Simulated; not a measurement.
Gas-phase electronic energies from the program, PBE0-D4/def2-TZVP geometries. CCSD(T)/CBS adds triple-zeta CCSD(T) − MP2 to the extrapolated MP2 energy (def2 sets, frozen cores). This one scheme is used for every species. Functionals use def2-TZVPP. B3LYP here is the variant with VWN-RPA as its local correlation; programs differ in this. One conformer a species, not always the lowest.

`O[SiH](O)N[SiH](Cl)Cl` + `OC(F)(F)F` → `FC(F)(F)O[SiH](Cl)Cl` + `N[SiH](O)O`  (ligand exchange at the Si–N bond)

| level | ΔE (kJ/mol) | difference from CCSD(T)/CBS |
| --- | --- | --- |
| PBE-D4 | -10.3 | 3.7 |
| r2SCAN-D4 | -14.2 | -0.2 |
| PBE0-D4 | -8.7 | 5.3 |
| B3LYP-D4 | -14.0 | 0.0 |
| ωB97X-V | -14.6 | -0.6 |
| ωB97M-V | -13.8 | 0.2 |
| B2PLYP | -17.5 | -3.5 |
| PBE | -13.8 | 0.2 |
| r2SCAN | -15.2 | -1.2 |
| PBE0 | -12.0 | 2.0 |
| B3LYP | -19.7 | -5.7 |
| HF/def2-TZVPP | -19.1 | -5.1 |
| MP2/def2-TZVPP | -12.2 | 1.8 |
| SCS-MP2/def2-TZVPP | -14.7 | -0.7 |
| CCSD/def2-TZVPP | -14.6 | -0.6 |
| CCSD(T)/def2-TZVPP | -13.7 | 0.3 |
| HF/def2-QZVPP | -20.3 | -6.3 |
| MP2/def2-QZVPP | -12.8 | 1.2 |
| SCS-MP2/def2-QZVPP | -15.2 | -1.2 |
| HF/CBS(def2) | -20.5 | -6.5 |
| MP2/CBS(def2) | -12.6 | 1.4 |
| CCSD/CBS(def2) | -15.0 | -1.0 |
| CCSD(T)/CBS | -14.0 | 0 |

Largest T1 diagnostic among the species: 0.011.

The D4 term adds +5.7 kJ/mol with B3LYP and +3.3 kJ/mol with PBE0; it sums over pairs of atoms, weighted by their polarisabilities, and B3LYP, whose exchange is more repulsive, gets the larger term. In def2-TZVPP, CCSD(T) changes the Hartree–Fock value by +5.5 kJ/mol (the triples alone add +0.9 kJ/mol) and MP2 changes it by +6.9 kJ/mol.

CCSD(T)/CBS has its own doubt, a few kJ/mol and more with outer-core shells, so smaller differences from it don't rank the levels.

Wall times of runs on species here (6 to 12 atoms): PBE-D4/def2-TZVPP single point (4 runs), 1.4 to 4.9 s each on 2 threads, plus one NVIDIA H100 GPU for 2 of the runs; B97M-V/def2-TZVPP single point (2 runs), 3.9 to 6 s each on 2 threads; wB97M-V/def2-TZVPP single point (4 runs), 3.8 to 9 s each on 2 threads, plus one NVIDIA H100 GPU for 2 of the runs; PBE0-D4/def2-TZVP vibrational analysis (2 runs), 60 s to 1.7 min each on 2 threads. The processor was AMD EPYC 7R13 (where recorded). Some hosts and some GPUs were shared, and the program was a development build.
